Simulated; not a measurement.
Problem. The mean radii <r> (bohr) of the occupied orbitals of an atom or ion are listed with their occupations. All-electron calculation, Dirac Kohn-Sham, PBE, spin-unpolarised, spherical densities, point nucleus. Program: a radial shooting solver on a logarithmic mesh with Libxc functionals.

| orbital | occ. | <r> |
|---|---|---|
| 1s1/2 | 2 | 0.01502 |
| 2s1/2 | 2 | 0.06165 |
| 2p1/2 | 1.66667 | 0.05026 |
| 2p3/2 | 3.33333 | 0.05934 |
| 3s1/2 | 2 | 0.1508 |
| 3p1/2 | 1.33333 | 0.1407 |
| 3p3/2 | 2.66667 | 0.1544 |
| 4p1/2 | 0.333333 | 0.2755 |
| 4p3/2 | 0.666667 | 0.2942 |

Name the element and its charge. Open shells, if any, are shared by 2j + 1.

Solution. Z = 86, radon, charge +70: Rn70+ in [He] 2s2 2p5 3s2 3p4 4p1. The 1s radius gives Z: for a bare nucleus <r> = (2 gamma + 1)/(2Z) with gamma = sqrt(1 - (Z/c)^2), 0.01487 bohr for Z = 86, and screening makes it slightly larger (0.01502 here). The occupations add up to 16, and the charge is Z minus that.

The calculation behind this needed 0.08 s on one thread (processor not recorded).
